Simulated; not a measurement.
Species: the beryllium ion Be3+. Configuration: 2s1 (not the ground configuration).

All-electron calculation, non-relativistic Kohn-Sham, MS2 meta-GGA, spin-polarised, spherical densities, point nucleus; open shells are filled with parallel spins first; meta-GGA in the generalised Kohn-Sham scheme. Program: a radial shooting solver on a logarithmic mesh with Libxc functionals.

Energy parts (eV):
| part | energy |
|---|---|
| total | -55.323 |
| kinetic | 55.144 |
| electron-nucleus | -109.564 |
| Hartree | 8.300 |
| exchange-correlation | -9.203 |

Orbitals (lengths in bohr, moments of r in powers of bohr; <r^-3> diverges for s and p1/2; r(max) is where P^2 peaks; r(90%) holds 90 % of the orbital's charge):
| orbital | occ. | eigenvalue (eV) | r(90%) | r(max) | <r^-3> |
|---|---|---|---|---|---|
| 2s up | 1 | -49.8770 | 2.24 | 1.297 | - |

The highest occupied level is 2s up at -49.877 eV. The electron density at the nucleus is 2.595 e/bohr^3.

The calculation behind this took 0.03 s of wall time on one thread (processor not recorded).
